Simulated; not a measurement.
The iridium ion Ir7+, 70 electrons, occupied as [Kr] 4d10 4f14 5s1.75 5p6 5d2.25 (fractional occupations, a model configuration).

Method: Dirac Kohn-Sham, PBE, spin-unpolarised, spherical densities, finite nucleus; open shells fill j = l - 1/2 first; Fermi nuclear charge, rms radius 5.4032 fm; computed with a radial shooting solver on a logarithmic mesh with Libxc functionals.

Energy parts (eV):
total: -485505.12
kinetic: 552996.41
electron-nucleus: -1211126.63
Hartree: 182024.30
exchange-correlation: -9399.20

Orbitals (lengths in bohr, moments of r in powers of bohr; <r^-3> diverges for s and p1/2):
1s1/2: occ. 2; eigenvalue (eV) -76086.27; <r^4> 4.815e-07
2s1/2: occ. 2; eigenvalue (eV) -13386.04; <r^4> 0.00007086
2p1/2: occ. 2; eigenvalue (eV) -12830.65; <r^4> 0.00004232
2p3/2: occ. 4; eigenvalue (eV) -11203.14; <r^4> 0.00006393; <r^-3> 18750
3s1/2: occ. 2; eigenvalue (eV) -3208.859; <r^4> 0.002592
3p1/2: occ. 2; eigenvalue (eV) -2959.256; <r^4> 0.002270
3p3/2: occ. 4; eigenvalue (eV) -2602.840; <r^4> 0.003078; <r^-3> 4313
3d3/2: occ. 4; eigenvalue (eV) -2184.883; <r^4> 0.002060; <r^-3> 750.4
3d5/2: occ. 6; eigenvalue (eV) -2107.843; <r^4> 0.002259; <r^-3> 628.9
4s1/2: occ. 2; eigenvalue (eV) -764.4925; <r^4> 0.05930
4p1/2: occ. 2; eigenvalue (eV) -658.9965; <r^4> 0.06385
4p3/2: occ. 4; eigenvalue (eV) -574.6686; <r^4> 0.08612; <r^-3> 1023
4d3/2: occ. 4; eigenvalue (eV) -401.4245; <r^4> 0.1056; <r^-3> 158.2
4d5/2: occ. 6; eigenvalue (eV) -385.7552; <r^4> 0.1158; <r^-3> 129.7
4f5/2: occ. 6; eigenvalue (eV) -165.1732; <r^4> 0.2341; <r^-3> 25.97
4f7/2: occ. 8; eigenvalue (eV) -162.0215; <r^4> 0.2473; <r^-3> 24.72
5s1/2: occ. 1.75; eigenvalue (eV) -196.1891; <r^4> 1.495
5p1/2: occ. 2; eigenvalue (eV) -161.8851; <r^4> 2.019
5p3/2: occ. 4; eigenvalue (eV) -146.8680; <r^4> 2.698; <r^-3> 182.1
5d3/2: occ. 2.25; eigenvalue (eV) -97.6927; <r^4> 5.911; <r^-3> 20.76
5d5/2: occ. 0; eigenvalue (eV) -95.6576; <r^4> 6.388; <r^-3> 17.06

The highest occupied level is 5d3/2 at -97.693 eV. Summed over all electrons, <r^2> = 24.03 bohr^2, which gives a Langevin (diamagnetic) susceptibility term of -19 x 10^-6 cm^3/mol. The electron density at the nucleus is 1.82e+06 e/bohr^3.

Time and hardware: the calculation behind this needed 0.15 s of wall time on one thread (processor not recorded).
